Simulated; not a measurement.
Results of a calculation; reference values are marked as such.
Xe II, 53 electrons, occupied as [Kr] 4d10 5s2 5p5. Code: a radial shooting solver on a logarithmic mesh with Libxc functionals. Model: Dirac Kohn-Sham, PBE, spin-unpolarised, spherical densities, finite nucleus; open shells fill j = l - 1/2 first; Fermi nuclear charge, rms radius 4.7859 fm.

Spin-orbit splittings of the eigenvalues, e(l+1/2) - e(l-1/2), with zeta = 2 splitting/(2l+1) and mean radii in bohr:

shell	occ.	splitting (eV)	zeta (eV)	<r> j=l-1/2	<r> j=l+1/2
2p	6	324.6	216.4	0.09621	0.1020
3p	6	61.66	41.11	0.2962	0.3078
3d	10	13.03	5.212	0.2787	0.2824
4p	6	12.30	8.197	0.7458	0.7736
4d	10	1.987	0.7948	0.8699	0.8807
5p	5	1.378	0.9188	2.127	2.221

Time and hardware: the calculation behind this took 0.12 s on one thread (processor not recorded).
